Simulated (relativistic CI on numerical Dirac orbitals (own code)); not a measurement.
**Md⁵⁺: computed level list**

These numbers are calculated, not measured: Dirac-Coulomb-Breit CI, KLI orbitals optimised for each configuration, a model potential for QED, valence Slater integrals scaled by 0.7 (own radial code, finite nucleus).

CI space (outside the closed core [Rn]): 5f¹⁰.

The lowest level is 5f¹⁰ ⁵I8, with 67 % of that term; Hund's rules for 5f¹⁰ give ⁵I with J = 8, in agreement.

```
No.  Configuration  Term   J  E (eV)   %  Landé g   jj configuration (%)
  1           5f¹⁰    ⁵I   8  0.0000  67    1.202           5f7/2^4 (88)
  2           5f¹⁰    ³G   5  1.3377  45    1.193           5f7/2^4 (92)
  3           5f¹⁰    ³D   2  1.5859  29    1.228           5f7/2^4 (97)
  4           5f¹⁰    ⁵I   7  1.8611  84    1.153   5f5/2^5 5f7/2^5 (92)
  5           5f¹⁰    ³H   6  1.8829  43    1.152           5f7/2^4 (68)
  6           5f¹⁰    ³F   4  2.3359  41    1.198           5f7/2^4 (79)
  7           5f¹⁰    ³F   4  2.5499  30    1.054           5f7/2^4 (75)
  8           5f¹⁰    ³K   8  2.8287  28    1.095   5f5/2^5 5f7/2^5 (81)
  9           5f¹⁰    ⁵I   5  2.9830  35    1.099   5f5/2^5 5f7/2^5 (85)
 10           5f¹⁰    ⁵S   2  3.1211  37    1.464   5f5/2^5 5f7/2^5 (53)
 11           5f¹⁰    ⁵G   6  3.2109  55    1.221   5f5/2^5 5f7/2^5 (67)
 12           5f¹⁰    ³G   4  3.2260  32    1.077   5f5/2^5 5f7/2^5 (88)
 13           5f¹⁰    ⁵F   3  3.4197  57    1.232   5f5/2^5 5f7/2^5 (93)
 14           5f¹⁰    ³D   1  3.4855  49    0.482   5f5/2^5 5f7/2^5 (97)
 15           5f¹⁰    ³L   9  3.6592  82    1.092  5f5/2^5 5f7/2^5 (100)
 16           5f¹⁰    ³F   2  3.6965  43    0.975   5f5/2^5 5f7/2^5 (70)
 17           5f¹⁰    ⁵G   5  3.6971  44    1.251   5f5/2^5 5f7/2^5 (81)
 18           5f¹⁰    ³K   7  3.9191  40    1.043   5f5/2^5 5f7/2^5 (84)
 19           5f¹⁰    ⁵D   4  4.0965  28    1.107   5f5/2^5 5f7/2^5 (66)
 20           5f¹⁰    ³F   3  4.1701  39    1.043   5f5/2^5 5f7/2^5 (93)
 21           5f¹⁰    ³M  10  4.2768  89    1.088   5f5/2^5 5f7/2^5 (95)
 22           5f¹⁰    ³H   6  4.4493  34    1.033   5f5/2^5 5f7/2^5 (63)
 23           5f¹⁰    ¹H   5  4.6632  25    1.008   5f5/2^5 5f7/2^5 (69)
 24           5f¹⁰    ³H   6  4.7010  33    1.086   5f5/2^4 5f7/2^6 (52)
 25           5f¹⁰    ⁵D   3  4.7616  37    1.275   5f5/2^5 5f7/2^5 (86)
 26           5f¹⁰    ³P   0  4.8284  65                    5f7/2^4 (49)
 27           5f¹⁰    ⁵F   2  5.0425  36    1.198   5f5/2^5 5f7/2^5 (44)
 28           5f¹⁰    ¹L   8  5.0579  43    1.018   5f5/2^5 5f7/2^5 (70)
 29           5f¹⁰    ¹G   4  5.0844  35    0.986   5f5/2^5 5f7/2^5 (84)
 30           5f¹⁰    ³I   6  5.1274  37    1.041   5f5/2^5 5f7/2^5 (68)
 31           5f¹⁰    ³G   5  5.1587  29    1.105   5f5/2^4 5f7/2^6 (64)
 32           5f¹⁰    ¹K   7  5.3397  41    1.051   5f5/2^5 5f7/2^5 (56)
 33           5f¹⁰    ³P   1  5.3437  60    1.233   5f5/2^5 5f7/2^5 (54)
 34           5f¹⁰    ³G   3  5.5025  38    0.978   5f5/2^4 5f7/2^6 (71)
 35           5f¹⁰    ¹G   4  5.5161  25    1.044   5f5/2^4 5f7/2^6 (59)
 36           5f¹⁰    ⁵F   2  5.5542  28    0.876   5f5/2^4 5f7/2^6 (64)
 37           5f¹⁰    ³K   8  5.5686  34    1.022   5f5/2^4 5f7/2^6 (92)
 38           5f¹⁰    ³F   2  5.6105  49    0.977   5f5/2^5 5f7/2^5 (51)
 39           5f¹⁰    ³I   7  5.8851  43    1.027   5f5/2^4 5f7/2^6 (63)
 40           5f¹⁰    ³G   4  5.9229  29    1.084   5f5/2^5 5f7/2^5 (45)
 41           5f¹⁰    ¹D   2  5.9810  27    1.145   5f5/2^4 5f7/2^6 (87)
 42           5f¹⁰    ⁵G   4  5.9927  62    1.170   5f5/2^4 5f7/2^6 (92)
 43           5f¹⁰    ⁵D   1  6.0368  51    1.172   5f5/2^4 5f7/2^6 (56)
 44           5f¹⁰    ³G   3  6.0794  32    1.040   5f5/2^5 5f7/2^5 (53)
 45           5f¹⁰    ³M   9  6.1526  82    1.028  5f5/2^4 5f7/2^6 (100)
```

Energies count from the lowest computed level. Filled j subshells are mostly left out of the jj labels.

The mean weight of the leading LS term, summed over parents, in these 45 levels is 44 %, and that of the leading jj configuration (from the same eigenvectors) 74 %, so jj coupling describes them better and the LS labels are nominal.

One configuration and one scale for all Slater integrals: terms of lower spin can come out thousands of cm⁻¹ low, and their order can be wrong.

LS names give the leading component of a level, which can be under half, so a name can repeat, a term be missing and a line seem to break the LS rules.

The calculation behind this took 0.14 s on one thread (processor not recorded).
